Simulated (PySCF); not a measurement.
Isomers of C3H16Si4, one GFN2-xTB conformer each. Single-point energies are computed at PBE0/pcSseg-1 (PySCF, gas phase, no added dispersion term), electronic only.

Task: Rank them by PBE0/pcSseg-1 energy, lowest first (kcal/mol).
A. `[CH3:1][SiH2:2][C@H:3]([SiH3:4])[SiH2:5][CH2:6][SiH3:7]` with C1–Si2–C3–Si4 66°, Si2–C3–Si5–C6 -56°, C3–Si5–C6–Si7 -55°
B. `[SiH3:1][CH2:2][SiH2:3][CH2:4][SiH2:5][CH2:6][SiH3:7]` with Si1–C2–Si3–C4 57°, C2–Si3–C4–Si5 177°, Si3–C4–Si5–C6 -59°, C4–Si5–C6–Si7 -176°
C. `[CH3:1][CH2:2][CH2:3][SiH2:4][SiH2:5][SiH2:6][SiH3:7]` with C1–C2–C3–Si4 180°, C2–C3–Si4–Si5 180°, C3–Si4–Si5–Si6 -177°, Si4–Si5–Si6–Si7 57°

Result: A (0.0), B (1.5), C (12.7).

As drawn, the highest has an Si–Si bond, which the lowest lacks. Neighbours under 2.5 kcal/mol apart (C[SiH2][C@H]([SiH3])[SiH2]C[SiH3] and [SiH3]C[SiH2]C[SiH2]C[SiH3]) can change places with a better method, another conformer or zero-point energy. GFN2-xTB itself gives, in the same order: 0.0, 1.0, 11.2. Both levels put the same isomer lowest; measured from each level's own lowest isomer, the values differ by up to 1.5 kcal/mol (CCC[SiH2][SiH2][SiH2][SiH3]: 11.2 against 12.7).

Task: Which frontier levels, dipoles and rotational constants go with these structures?

Result: 
```json
{"SMILES": "C[SiH2][C@H]([SiH3])[SiH2]C[SiH3]", "HOMO (eV, PBE0/pcSseg-1)": "-8.41", "LUMO (eV)": "0.25", "dipole (D)": "0.74", "A, B, C (MHz)": "1442, 676.9, 577.0"}
{"SMILES": "[SiH3]C[SiH2]C[SiH2]C[SiH3]", "HOMO (eV, PBE0/pcSseg-1)": "-8.31", "LUMO (eV)": "0.48", "dipole (D)": "1.24", "A, B, C (MHz)": "3830, 339.8, 322.8"}
{"SMILES": "CCC[SiH2][SiH2][SiH2][SiH3]", "HOMO (eV, PBE0/pcSseg-1)": "-7.91", "LUMO (eV)": "-0.36", "dipole (D)": "1.02", "A, B, C (MHz)": "2623, 356.0, 327.4"}
```

Time and hardware: 3 timed runs behind this (PBE0/pcSseg-1 NMR shielding; inputs of 23 atoms) took 75 s to 1.9 min of wall time each, on one thread of Arm Neoverse N1 or Arm Neoverse V1. The hosts were shared with other jobs, which can slow a run.
